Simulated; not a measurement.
Reaction (ligand exchange at a B–C bond): `C#CBCC` + H–F → `C#CBF` + `CC`

Program: an electronic-structure code. Geometries: PBE0-D4/def2-TZVP. ΔE: electronic, gas phase. CBS: MP2 limit from def2 TZ/QZ plus the TZ coupled-cluster correction, frozen cores. This one scheme is used for every species. Functionals use def2-TZVPP. Each species was taken in one conformer, which may not be the lowest.

```
       level  ΔE (kJ/mol)
      B97M-V       -144.6
CAM-B3LYP-D4       -146.4
```

(1) What does CCSD(T)/CBS give? (An estimate is asked.)

Largest T1 diagnostic among the species: 0.015.

## Answers

(1) The program gave: -133.3 kJ/mol. The listed levels differ from it by -11.3, -13.1 kJ/mol.

Leaving LDA and LC-ωPBE aside and taking each functional with its dispersion term where it has one, the values, not all of them listed here, spread over 17.2 kJ/mol, from B2PLYP to revPBE-D4. LDA lies +6.0 kJ/mol from PBE without D4. At CCSD(T), def2-SVP lies −29.2 kJ/mol from the extrapolated value and def2-TZVPP −5.3 kJ/mol.

CCSD(T)/CBS has its own doubt, a few kJ/mol and more with outer-core shells, so smaller differences from it don't rank the levels.

Wall-clock times of runs on species here (2 to 12 atoms): CCSD(T)/def2-SVP single point (4 runs), 0.15 to 4.7 s each; PBE0-D4/def2-TZVP vibrational analysis (4 runs), 1.2 s to 2.3 min each. They ran on 2 to 4 threads of Arm Neoverse V1 (where recorded). Some hosts were shared, and the program was a development build.
